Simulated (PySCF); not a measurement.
The vertical singlet excitations below were computed for one of the candidates. Method: PySCF 2.14.0, density-fitted response routines, TDDFT CAM-B3LYP/def2-SVPD, vertical, gas phase, core orbitals frozen in the response. Geometries: GFN2-xTB, one conformer each.

| state | λ (nm) | f |
| --- | --- | --- |
| S1 | 244.6 | 0.104 |
| S2 | 231.8 | 0.032 |
| S3 | 214.6 | 0.0066 |
| S4 | 212.7 | 0.149 |
| S5 | 211.5 | 0.0007 |
| S6 | 205.9 | 0.0067 |
| S7 | 205.6 | 0.270 |
| S8 | 204.5 | 0.0068 |

Question: Which structure fits? All have the formula C7H7OP.
A. `CC1=PC=C(C=O)C=C1`
B. `CC(=O)c1cccpc1`
C. `c1c(pccc1C)C=O`
D. `C#Cc1pc(C)oc1C`

Answer: D. Its S1, at 5.07 eV, is the highest among the candidates; the nearest of the others has S1 at 3.87 eV. S1 is HOMO→LUMO (94%). Löwdin shares by element: HOMO carbon 53% or more, phosphorus 14% (atoms not listed hold the other 32%); LUMO phosphorus 37%, carbon 36% or more, oxygen 12%. At the same level the other candidates give, for their lowest levels:
- `Cc1ccpc(C=O)c1`: 349 nm (f 0.002); 296 nm (f 0.081); 272 nm (f 0.009); 264 nm (f 0.025); 228 nm (f 0.003); T1 2.71 eV; HOMO -8.28, LUMO -1.42 eV
- `Cc1ccc(C=O)cp1`: 324 nm (f 0.000); 281 nm (f 0.041); 258 nm (f 0.083); 246 nm (f 0.009); 235 nm (f 0.007); T1 3.02 eV; HOMO -8.46, LUMO -1.20 eV
- `CC(=O)c1cccpc1`: 320 nm (f 0.000); 276 nm (f 0.037); 246 nm (f 0.012); 245 nm (f 0.040); 235 nm (f 0.004); T1 3.11 eV; HOMO -8.51, LUMO -1.09 eV
Triplets come from the Tamm–Dancoff approximation.

Time and hardware: 4 timed runs behind this (TDDFT CAM-B3LYP/def2-SVPD; inputs of 16 atoms) took 61 s to 2.9 min of wall time each, on one thread of Arm Neoverse N1 or Arm Neoverse V2 (where recorded). Some hosts were shared with other jobs.
